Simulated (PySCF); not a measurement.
Compound: C₄H₂F₄O (charge -1 and doublet state).
SMILES with atom numbers: `[F:1][C:2]1[C-:3]([F:4])[CH2:5][O:6][C:7]1([F:8])[F:9]` (hydrogens: H10, H11 on C5)

Cartesian coordinates in Å at the GFN2-xTB level; atoms count from 1:
```
atom  x, y, z in Å
F1     0.8123    2.3082   -0.0622
C2     0.2222    1.0773    0.2360
C3    -0.9170    0.6029   -0.5068
F4    -2.1918    1.1251   -0.1385
C5    -0.8781   -0.8955   -0.3370
O6     0.4289   -1.2126    0.1652
C7     1.1328   -0.0655    0.3699
F8     1.7516   -0.1547    1.6151
F9     2.2784   -0.0782   -0.4572
H10   -1.6332   -1.2656    0.3742
H11   -1.0008   -1.4387   -1.2846
```

Method: PySCF 2.14.0, UKS B3LYP, pcH-1 on C F H O, non-relativistic, mean-field spin-orbit, GIAO. Whether the extra electron is bound in the gas phase wasn't checked; a finite basis holds it in any case. A GFN2-xTB geometry isn't a minimum of the functional, and hyperfine couplings can be far from their values at a DFT geometry, by a factor of two or more for some ions and for spin on atoms past the first row. The SCF solution wasn't tested for stability.

(1) Break the g tensor into its mass correction, gauge correction and orbital-Zeeman/spin–orbit terms.

(2) What effective moment and Curie constant follow for a powder?

(3) What are the electron Larmor frequencies g μB B/h along the three axes at 340 mT?

(4) In a frozen sample, at which fields do the three g values resonate at 9.5, 34, 94 and 263 GHz (hyperfine left aside), and which band first spreads them over more than twice a line width of 0.5 mT?

Answers

(1) 
| Δg (ppm) | 1 | 2 | 3 |
| --- | --- | --- | --- |
| relativistic mass correction | -221 | -221 | -221 |
| gauge correction | 36 | 55 | 45 |
| orbital Zeeman/spin–orbit | -383 | 1104 | 1661 |
| total | -568 | 938 | 1486 |

So g = 2.00175, 2.00326, 2.00381 and g_iso = 2.00294; the tensor is rhombic: the two nearest values differ by 27 % of g3 − g1. Axes: g3 points within 2° of the C2–C7 bond.

(2) With the mean of g² = 4.0118 and S(S+1) = 0.75: μ_eff = √(⟨g²⟩S(S+1)) = 1.735 μB and χT = 0.12505·⟨g²⟩·S(S+1) = 0.376 cm³ K/mol (cgs; spin-Hamiltonian part alone).

(3) 9.5258, 9.5329, 9.5356 GHz for g1, g2 and g3, a range of 9.8 MHz.

(4) 
```tsv
band	GHz	B(g3) mT	B(g2) mT	B(g1) mT	spread mT
X	9.5	338.73	338.82	339.08	0.35
Q	34.0	1212.31	1212.64	1213.55	1.24
W	94.0	3351.67	3352.58	3355.10	3.44
J	263.0	9377.54	9380.10	9387.15	9.62
```

The spread grows in proportion to the frequency. Q band is the first where it exceeds 1.0 mT.

The largest Mulliken spin populations are on C3 (+0.49) and C2 (+0.39).

The HOMO–LUMO gaps are 4.87 eV among the α and 4.39 eV among the β orbitals.

On one thread of an Arm Neoverse V2, no GPU, shared host with 96 logical CPUs at a one-minute load of 42, this took 51 s (grids of density and orbitals included) and 0.90 GiB of memory at its peak.

The SMILES draws the unpaired electron on C2; the largest computed Mulliken spin population is on C3 (0.49 against 0.39).

One conformer stands for the species.
